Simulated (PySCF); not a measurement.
# Heteronuclear NMR

Molfile (atoms numbered from 1):
```
BrH3Si
     RDKit          3D

  5  4  0  0  0  0  0  0  0  0999 V2000
    0.3241    0.1130    0.0622 Si  0  0  0  0  0  4  0  0  0  0  0  0
    2.5385    0.0308    0.1718 Br  0  0  0  0  0  0  0  0  0  0  0  0
   -0.2282   -0.5032    1.2899 H   0  0  0  0  0  0  0  0  0  0  0  0
   -0.0865    1.5321   -0.0355 H   0  0  0  0  0  0  0  0  0  0  0  0
   -0.1123   -0.6375   -1.1371 H   0  0  0  0  0  0  0  0  0  0  0  0
  1  2  1  0
  1  3  1  0
  1  4  1  0
  1  5  1  0
M  END
```

Equivalent nuclei averaged, non-relativistic Hamiltonian, one computed conformer, gas phase. GIAO B97-2/pcSseg-2 shieldings; geometry from PBE0-D3(BJ)/def2-TZVP; PySCF 2.14.

Problem. Predict the 29Si NMR data.

Solution. 
| atoms | environment | σ (ppm) | δ (ppm) |
| --- | --- | --- | --- |
| Si1 | silicon bonded to Br, 3 H | 387.3 | -43.3 |

Shieldings were converted by a linear fit to measured shifts: 29Si (scatter 6.0 ppm rms, 28.9 ppm with the 5 outliers that the fit left out vs TMS, solution or neat liquid). A few per cent of atoms miss by over 2 rms, more outside the fitted compound classes.

On a 300 MHz spectrometer 29Si resonates near 59.6 MHz, so 1 ppm is 59.6 Hz.

Relativistic effects, spin–orbit coupling among them, are left out; they matter for Br and for the light atoms bonded to it.

Cost: the B97-2/pcSseg-2 NMR shielding run behind this (5 atoms in its input) took 5.5 s (wall time) on one thread of Arm Neoverse V1, with a peak memory of 0.67 GiB. The host was shared, so the time is rough.
